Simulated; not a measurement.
Reactions of Ge$_{2}$H$_{14}$Si$_{4}$ (`[SiH3][SiH2][SiH2][GeH2][SiH2][GeH3]`).

Calculated with an electronic-structure code (gas phase, PBE0-D4/def2-TZVP geometries, no zero-point term in ΔE). CCSD(T)/CBS is the MP2 limit (def2-TZVPP, def2-QZVPP) plus CCSD(T) − MP2 in def2-TZVPP, frozen cores. This one scheme is used for every species. DFT in def2-TZVPP. For As, Ge outer-core shells are correlated without core-valence functions, which leaves a few kJ/mol of doubt a bond. Scalar relativity is left out up to krypton. Each species was taken in one conformer, which may not be the lowest.

```csv
reaction,CCSD(T)/CBS(def2) (kJ/mol)
`[SiH3][SiH2][SiH2][GeH2][SiH2][GeH3]` + `[OH][GeH2][GeH3]` → `[GeH3][SiH2][GeH2][SiH2][GeH2][GeH3]` + `O[SiH2][SiH3]`,?
`[SiH3][SiH2][SiH2][GeH2][SiH2][GeH3]` + digermane → `[GeH3][SiH2][GeH2][SiH2][GeH2][GeH3]` + disilane,-18
`[SiH3][SiH2][SiH2][GeH2][SiH2][GeH3]` + `C[AsH]C` → `C[As](C)[SiH3]` + `[SiH3][SiH2][GeH2][SiH2][GeH3]`,-17
`[SiH3][SiH2][SiH2][GeH2][SiH2][GeH3]` → `[SiH3][SiH2][GeH2][GeH2][SiH2][SiH3]`,?
`[SiH3][SiH2][SiH2][GeH2][SiH2][GeH3]` + `BS` → `BS[SiH2][SiH2][SiH3]` + `[GeH3][SiH2][GeH3]`,-17
`[SiH3][SiH2][SiH2][GeH2][SiH2][GeH3]` + `[SiH3][GeH3]` → `[SiH3][SiH2][SiH2][SiH2][GeH3]` + `[GeH3][SiH2][GeH3]`,18
`[SiH3][SiH2][SiH2][GeH2][SiH2][GeH3]` + `[SiH3][GeH2][SiH3]` → `[SiH3][GeH2][SiH2][GeH2][SiH2][GeH3]` + trisilane,-1
`[SiH3][SiH2][SiH2][GeH2][SiH2][GeH3]` + `[SiH3][O][GeH3]` → `[GeH3][SiH2][GeH2][SiH2][GeH3]` + `[SiH3]O[SiH2][SiH3]`,-69
`[SiH3][SiH2][SiH2][GeH2][SiH2][GeH3]` + H₂ → `[SiH3][SiH2][SiH2][GeH3]` + `[SiH3][GeH3]`,16
`[SiH3][SiH2][SiH2][GeH2][SiH2][GeH3]` + `[SiH3]S` → `[SH][GeH3]` + `[SiH3][SiH2][SiH2][GeH2][SiH2][SiH3]`,?
```

(1) Fill in the missing values. (An estimate is asked.)

Largest T1 diagnostic: 0.015, for `BS[SiH2][SiH2][SiH3]`.

## Answers

(1) The calculation gave: `[SiH3][SiH2][SiH2][GeH2][SiH2][GeH3]` + `[OH][GeH2][GeH3]` → `[GeH3][SiH2][GeH2][SiH2][GeH2][GeH3]` + `O[SiH2][SiH3]`: -79.0 kJ/mol; `[SiH3][SiH2][SiH2][GeH2][SiH2][GeH3]` → `[SiH3][SiH2][GeH2][GeH2][SiH2][SiH3]`: -14.7 kJ/mol; `[SiH3][SiH2][SiH2][GeH2][SiH2][GeH3]` + `[SiH3]S` → `[SH][GeH3]` + `[SiH3][SiH2][SiH2][GeH2][SiH2][SiH3]`: +28.2 kJ/mol.

Wall-clock times of runs on species here (2 to 20 atoms): PBE0-D4/def2-TZVPP single point (26 runs), 0.05 to 7 s each on 2 to 8 threads, plus one NVIDIA H100 GPU for 8 of the runs; MP2/def2-QZVPP single point (23 runs), 5.5 to 35 s each on 2 to 8 threads, plus one NVIDIA H100 GPU for 8 of the runs; PBE0-D4/def2-TZVP relaxation (26 runs), 0.15 s to 3.1 min each on 2 to 8 threads, plus one NVIDIA H100 GPU for 8 of the runs; PBE0-D4/def2-TZVP vibrational analysis (18 runs), 0.15 s to 5.1 min each on 2 to 8 threads. They ran on various AMD EPYC, Arm Neoverse and Intel Xeon processors (where recorded). Some hosts and some GPUs were shared, and the program was a development build.
